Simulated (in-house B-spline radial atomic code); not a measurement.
Spin-orbit splittings of orbital energies (j = l + 1/2 less j = l - 1/2) and ratios of mean radii (lower j over upper j) along the 52-electron series, configuration [Kr] 4d10 4f6. Computed with an all-electron radial atomic-structure program (B-spline basis): Dirac-Hartree-Fock, average of the configuration, finite nuclei.

For ions that NIST doesn't list, the configuration is carried over from the isoelectronic series.

| ion | Z | splitting of 3d (eV) | radius ratio of 3d | splitting of 4p (eV) | radius ratio of 4p | splitting of 4f (eV) | radius ratio of 4f |
| --- | --- | --- | --- | --- | --- | --- | --- |
| Fr35+ | 87 | 139.26 | 0.96634 | 190.85 | 0.92242 | 9.9863 | 0.98928 |
| Ra36+ | 88 | 147.03 | 0.96553 | 203.67 | 0.92051 | 10.744 | 0.98903 |
| Ac37+ | 89 | 155.12 | 0.96472 | 217.22 | 0.91855 | 11.542 | 0.98877 |
| Th38+ | 90 | 163.56 | 0.96389 | 231.51 | 0.91655 | 12.382 | 0.98851 |
| Pa39+ | 91 | 172.35 | 0.96306 | 246.6 | 0.91449 | 13.264 | 0.98825 |
| U40+ | 92 | 181.49 | 0.96221 | 262.51 | 0.91238 | 14.191 | 0.98798 |
| Np41+ | 93 | 191 | 0.96135 | 279.3 | 0.91022 | 15.164 | 0.9877 |
| Pu42+ | 94 | 200.9 | 0.96048 | 297 | 0.90801 | 16.184 | 0.98743 |
| Am43+ | 95 | 211.18 | 0.9596 | 315.67 | 0.90575 | 17.252 | 0.98714 |
| Cm44+ | 96 | 221.86 | 0.95871 | 335.36 | 0.90342 | 18.371 | 0.98686 |
| Bk45+ | 97 | 232.95 | 0.95781 | 356.1 | 0.90104 | 19.54 | 0.98657 |
| Cf46+ | 98 | 244.47 | 0.95689 | 377.96 | 0.8986 | 20.764 | 0.98627 |
| Es47+ | 99 | 256.42 | 0.95597 | 401 | 0.89609 | 22.041 | 0.98597 |
| Fm48+ | 100 | 268.81 | 0.95503 | 425.28 | 0.89353 | 23.375 | 0.98567 |
| Md49+ | 101 | ? | ? | ? | ? | ? | ? |
| No50+ | 102 | 294.99 | 0.95313 | 477.81 | 0.88819 | 26.217 | 0.98505 |
| Lr51+ | 103 | ? | ? | ? | ? | ? | ? |
| Rf52+ | 104 | 323.09 | 0.95118 | 536.13 | 0.88257 | 29.303 | 0.98441 |
| Db53+ | 105 | 337.89 | 0.95019 | 567.66 | 0.87965 | 30.941 | 0.98409 |
| Sg54+ | 106 | ? | ? | ? | ? | ? | ? |
| Bh55+ | 107 | 369.05 | 0.94817 | 635.92 | 0.87357 | 34.417 | 0.98343 |
| Hs56+ | 108 | 385.44 | 0.94714 | 672.85 | 0.8704 | 36.257 | 0.98309 |
| Mt57+ | 109 | 402.39 | 0.9461 | 711.74 | 0.86715 | 38.169 | 0.98276 |
| Ds58+ | 110 | 419.91 | 0.94506 | 752.76 | 0.86381 | 40.153 | 0.98241 |
| Rg59+ | 111 | 438.01 | 0.94399 | 796.04 | 0.86037 | 42.211 | 0.98206 |

(1) Fill in the row of Md49+.

(2) Fill in the row of Lr51+.

(3) Fill in the row of Sg54+.

(4) With what power of Z does the column «splitting of 4f (eV)» change over this range?

## Answers

(1) splitting of 3d (eV): 281.67; radius ratio of 3d: 0.95409; splitting of 4p (eV): 450.86; radius ratio of 4p: 0.89089; splitting of 4f (eV): 24.767; radius ratio of 4f: 0.98536.

(2) splitting of 3d (eV): 308.79; radius ratio of 3d: 0.95216; splitting of 4p (eV): 506.2; radius ratio of 4p: 0.88542; splitting of 4f (eV): 27.729; radius ratio of 4f: 0.98473.

(3) splitting of 3d (eV): 353.2; radius ratio of 3d: 0.94918; splitting of 4p (eV): 600.89; radius ratio of 4p: 0.87665; splitting of 4f (eV): 32.645; radius ratio of 4f: 0.98376.

(4) A fit of the logarithm of its size against log Z from Z = 87 to 111 has slope 5.90. An unscreened hydrogenic electron would give 4 at low Z; screening and relativity both raise the apparent power.

Run times: 25 timed runs behind this needed 0.53 to 1.9 s of wall time each (median 0.87 s), on one thread (processor not recorded).
